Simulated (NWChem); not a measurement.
System: CH5F2InO; SMILES of its parts OC.[F][InH][F]

```xyz
10

In     0.0414    -0.6490    -0.2301
H      0.0337    -1.6469    -1.5964
F      1.6072    -0.1192     0.8376
F     -1.5397    -0.3517     0.9631
C      0.2912     2.5771    -0.0247
O     -0.5920     1.5430    -0.4531
H     -0.2874     3.4469     0.3199
H      0.8898     2.8788    -0.8941
H      0.9649     2.2174     0.7674
H     -1.2497     1.3362     0.2466
```
Atoms are numbered in this order, from 1.

Computed with NWChem. Structure relaxed at the PBE0/def2-SVP level. No frequency run checked for a minimum. def2 effective core potentials on In; no spin-orbit coupling. Level PBE/def2-SVP: energy and gradient on several grids; changes count from the extra-fine grid, which is no exact limit either.

Q: Which is the coarsest grid (fine; xcoarse; xfine; coarse; medium) from which on the energy stays within 50 μHa and each gradient component within 100 μHa/bohr of xfine?

A: fine.
```
grid     size of the energy change (μHa)  largest change of a gradient component (μHa/bohr)  time, medium = 1 (rough)
-------  -------------------------------  -------------------------------------------------  ------------------------
xcoarse                             4000                                              20000                   about 1
coarse                                60                                               2000                   about 1
medium                                10                                                400                   about 1
fine                                < 10                                               < 30                   about 1
xfine                               < 10                                               < 30                         2
```
